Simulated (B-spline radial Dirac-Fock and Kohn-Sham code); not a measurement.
**Form factor and incoherent scattering function of Ho⁶²⁺**

System: holmium as Ho⁶²⁺ in the configuration [He] 2s2 2p1.

Method: configuration-average Dirac-Fock orbitals. Computed with an atomic code on a B-spline grid. f₀ is the Fourier transform of the spherical electron density, S the Waller-Hartree incoherent function, and s = sin θ/λ.

```
s (Å⁻¹)     f₀      S
      0  5.000  0.000
   0.05  5.000  0.001
   0.07  4.999  0.001
   0.08  4.999  0.002
    0.1  4.998  0.003
   0.12  4.997  0.004
   0.15  4.996  0.007
   0.19  4.994  0.011
   0.23  4.991  0.016
   0.28  4.986  0.023
   0.35  4.978  0.037
   0.43  4.967  0.055
   0.53  4.950  0.083
   0.65  4.925  0.124
    0.8  4.887  0.186
   0.99  4.829  0.281
   1.22  4.744  0.416
    1.5  4.621  0.606
   1.85  4.442  0.872
   2.27  4.198  1.215
    2.8  3.863  1.648
   3.45  3.441  2.133
   4.25  2.950  2.616
```

f₀ starts at the number of electrons, 5. The sum of ⟨r²⟩ over the electrons is 0.02439 bohr².
